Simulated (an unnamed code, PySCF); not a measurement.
C₂H₆BrInO (SMILES C[O][In]([CH3])[Br]), singlet, at a GFN2-xTB geometry (such geometries of metal compounds can be far from the true shape) (all electrons, no relativity), with bond 5-3 at 2.4 times its length. Base run: CASSCF(6,5)/STO-3G in PySCF.

The PySCF input:
```python
from pyscf import gto, scf, mcscf
import numpy

mol = gto.Mole()
mol.atom = '''
    In    0.09519855    0.44689183   -0.21122927
    Br   -0.10752944   -1.18015376    1.63990017
    C     0.68992904    2.60766565   -0.27661802
    H     1.59769681    2.68712732   -0.86776161
    H     1.09511756    3.40860932    2.16476136
    H    -0.12012871    3.16307500   -0.74032863
    O    -0.40926390   -0.56220099   -1.85482137
    C    -0.45085243   -0.09756595   -3.17597506
    H     0.22903582   -0.69694829   -3.79020404
    H    -1.46834115   -0.20704782   -3.56527484
    H    -0.15856749    0.95709297   -3.26919619
'''
mol.basis = 'sto-3g'
mol.verbose = 3
mol.build()

mf = scf.RHF(mol)
mf.kernel()
mc = mcscf.CASSCF(mf, 5, 6)
mc.fix_spin_(ss=0.0)
mc.kernel()
occ = numpy.linalg.eigvalsh(mc.fcisolver.make_rdm1(mc.ci, mc.ncas, mc.nelecas))[::-1]
ss = mc.fcisolver.spin_square(mc.ci, mc.ncas, mc.nelecas)[0]
print('natural occupations', occ.round(4), ' <S^2>', round(ss, 4))
```

Programs used: unnamed code, PySCF; a row that names a program was run with it.

Each row names what was changed in the base input (with any setting that the change needs).

```csv
change,ΔE vs base (mEh),natural occupations,<S^2> of the state
base,0.000,2.00 1.97 1.31 0.69 0.03,0.00
start = MP2 natural orbitals,-4.504,2.00 1.96 1.32 0.68 0.04,0.00
"active space = 4 electrons, 3 orbitals",13.511,2.00 1.31 0.69,0.00
orbitals = fixed (CASCI); correction = SC-NEVPT2,[?],2.00 2.00 1.33 0.67 0.00,0.00
fix_spin_ = off,0.000,2.00 1.97 1.31 0.69 0.03,0.00
code = unnamed,-4.490,-,-
"active space = 8 electrons, 8 orbitals",[?],[?],0.00
conv_tol = 1e-5,0.009,2.00 1.97 1.31 0.69 0.03,0.00
"active space = 2 electrons, 3 orbitals",13.570,1.31 0.69 0.00,0.00
correction = SC-NEVPT2,[?],2.00 1.97 1.31 0.69 0.03,0.00
orbitals = fixed (CASCI),30.082,2.00 2.00 1.33 0.67 0.00,0.00
```

Q: Complete the blanks.

A: 
- orbitals = fixed (CASCI); correction = SC-NEVPT2, ΔE vs base (mEh): -145.6
- active space = 8 electrons, 8 orbitals, ΔE vs base (mEh): -33.841
- active space = 8 electrons, 8 orbitals, natural occupations: 1.97 1.97 1.95 1.32 0.68 0.05 0.03 0.03
- correction = SC-NEVPT2, ΔE vs base (mEh): -148.1

Active orbitals are taken around the Fermi level unless the row says otherwise; CASSCF can end in different local minima, and two programs can end on different orbitals. State-averaged rows give the lowest state.
